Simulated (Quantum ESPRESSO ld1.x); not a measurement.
The run below uses ld1.x (Quantum ESPRESSO 7.5).

```
 &input
    atom='Fm',
    iswitch=1,
    rel=2,
    dft='PBESOL',
    config='[Hg] 5f3 6p0 7s0',
    rel_dist='average',
    verbosity='high',
    lsmall=.true.,
    prefix='ld1',
    max_out_wfc=37,
    file_charge='ld1.rho',
 /
```

Command: `OMP_NUM_THREADS=1 ld1.x < ld1.in > ld1.out`

Output (excerpt):

```
     Program LD1 v.7.5 starts

     --------------------------- All-electron run ----------------------------

     dirac relativistic calculation

     atomic number is100.00
     dft =PBESOL   lsd =0 sic =0 latt =0  beta=0.20 tr2=1.0E-14
     Exchange-correlation= PBESOL
                           (   1   4  10   8   0   0   0)
     mesh =2153 r(mesh) = 100.56757 a.u. xmin = -8.00 dx = 0.00800
     1 Ry =  13.60569312 eV, c = 137.03599908

     n l j   nl                  e(Ry)          e(Ha)          e(eV)
     Spin orbit split results
     1 0 0.5 1S 1( 2.00)  -10501.432419802   -5250.716209901-142879.2668557
     2 0 0.5 2S 1( 2.00)   -2047.237987801   -1023.618993901 -27854.0918118
     2 1 0.5 2P 1( 2.00)   -1978.922435629    -989.461217814 -26924.6113734
     2 1 1.5 2P 1( 4.00)   -1548.724497538    -774.362248769 -21071.4702456
     3 0 0.5 3S 1( 2.00)    -549.457051398    -274.728525699  -7475.7440256
     3 1 0.5 3P 1( 2.00)    -518.644172089    -259.322086044  -7056.5134455
     3 1 1.5 3P 1( 4.00)    -417.326469562    -208.663234781  -5678.0158770
     4 0 0.5 4S 1( 2.00)    -165.352588821     -82.676294411  -2249.7365806
     4 1 0.5 4P 1( 2.00)    -151.191931190     -75.595965595  -2057.0710184
     4 1 1.5 4P 1( 4.00)    -123.593090613     -61.796545306  -1681.5696630
     3 2 1.5 3D 1( 4.00)    -370.659252356    -185.329626178  -5043.0760408
     3 2 2.5 3D 1( 6.00)    -351.231258403    -175.615629201  -4778.7447170
     5 0 0.5 5S 1( 2.00)     -57.185460376     -28.592730188   -778.0478250
     5 1 0.5 5P 1( 2.00)     -51.293748160     -25.646874080   -697.8869966
     5 1 1.5 5P 1( 4.00)     -43.821430966     -21.910715483   -596.2209419
     4 2 1.5 4D 1( 4.00)    -101.749094001     -50.874547001  -1384.3669485
     4 2 2.5 4D 1( 6.00)     -96.850854261     -48.425427131  -1317.7230018
     6 0 0.5 6S 1( 2.00)     -25.983504026     -12.991752013   -353.5235820
     5 2 1.5 5D 1( 4.00)     -35.144083226     -17.572041613   -478.1596115
     5 2 2.5 5D 1( 6.00)     -33.958712291     -16.979356146   -462.0318183
     4 3 2.5 4F 1( 6.00)     -68.103124273     -34.051562136   -926.5902096
     4 3 3.5 4F 1( 8.00)     -66.736443407     -33.368221704   -907.9955691
     5 3 2.5 5F 1( 1.29)     -23.750528611     -11.875264306   -323.1424038
     5 3 3.5 5F 1( 1.71)     -23.497053937     -11.748526968   -319.6937052
     6 1 0.5 6P 1( 0.00)     -23.653526774     -11.826763387   -321.8226266
     6 1 1.5 6P 1( 0.00)     -21.348056701     -10.674028350   -290.4551082
     7 0 0.5 7S 1( 0.00)     -15.064103934      -7.532051967   -204.9575753
     Averaged results
     1 0     1S 1( 2.00)  -10501.432419802   -5250.716209901-142879.2668557
     2 0     2S 1( 2.00)   -2047.237987801   -1023.618993901 -27854.0918118
     2 1     2P 1( 6.00)   -1692.123810235    -846.061905118 -23022.5172882
     3 0     3S 1( 2.00)    -549.457051398    -274.728525699  -7475.7440256
     3 1     3P 1( 6.00)    -451.099037071    -225.549518536  -6137.5150665
     4 0     4S 1( 2.00)    -165.352588821     -82.676294411  -2249.7365806
     4 1     4P 1( 6.00)    -132.792704138     -66.396352069  -1806.7367815
     3 2     3D 1(10.00)    -359.002455984    -179.501227992  -4884.4772465
     5 0     5S 1( 2.00)     -57.185460376     -28.592730188   -778.0478250
     5 1     5P 1( 6.00)     -46.312203364     -23.156101682   -630.1096268
     4 2     4D 1(10.00)     -98.810150157     -49.405075079  -1344.3805805
     6 0     6S 1( 2.00)     -25.983504026     -12.991752013   -353.5235820
     5 2     5D 1(10.00)     -34.432860665     -17.216430333   -468.4829356
     4 3     4F 1(14.00)     -67.322163778     -33.661081889   -915.9647007
     5 3     5F 1( 3.00)     -23.605685940     -11.802842970   -321.1717189
     6 1     6P 1( 0.00)     -22.116546725     -11.058273363   -300.9109477
     7 0     7S 1( 0.00)     -15.064103934      -7.532051967   -204.9575753

     final scf error:  5.8E-15 reached in  36 iterations

     Etot =  -69653.270597 Ry,  -34826.635298 Ha, -947681.024750 eV

     Ekin =   90389.722863 Ry,   45194.861432 Ha, 1229814.830753 eV
     Encl = -182397.290875 Ry,  -91198.645437 Ha,-2481641.566105 eV
     Eh   =   23432.278600 Ry,   11716.139300 Ha,  318812.391811 eV
     Exc  =   -1077.981186 Ry,    -538.990593 Ha,  -14666.681208 eV
```

Run on one thread of a shared host, so times are rough (Intel(R) Xeon(R) Processor @ 2.60GHz): 0.67 s of CPU time, 1.1 s wall, 36 iterations on 2153 mesh points.
